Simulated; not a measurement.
Results of a calculation; reference values are marked as such.
Bk96+, configuration 1s1 (the NIST ground configuration). Level of theory: scalar-relativistic Kohn-Sham, PBE, spin-unpolarised, spherical densities, point nucleus; without spin polarisation the odd electron is poorly described (a radial shooting solver on a logarithmic mesh with Libxc functionals).

Normalised radial functions P(r) = r R(r), r in bohr:

```
   r/bohr * 1s (the largest magnitude, 7.83, reaches the edge; | marks zero)
 0.001071 |                         *
 0.001237 |                           *
  0.00144 |                              *
 0.001663 |                                *
 0.001921 |                                   *
 0.002218 |                                      *
 0.002562 |                                         *
 0.002982 |                                           *
 0.003444 |                                              *
 0.003977 |                                                *
 0.004593 |                                                   *
 0.005348 |                                                    *
 0.006176 |                                                      *
 0.007132 |                                                      *
 0.008237 |                                                      *
 0.009513 |                                                     *
  0.01107 |                                                  *
  0.01279 |                                               *
  0.01477 |                                           *
  0.01706 |                                      *
  0.01986 |                                *
  0.02293 |                          *
  0.02649 |                    *
  0.03059 |               *
  0.03533 |          *
  0.04113 |      *
   0.0475 |   *
```

1s: eigenvalue -149053 eV, 0 radial nodes, <r> = 0.0125 bohr, 90 % of the charge inside 0.0232 bohr.

Timing: the calculation behind this needed 0.02 s of wall time on one thread (processor not recorded).
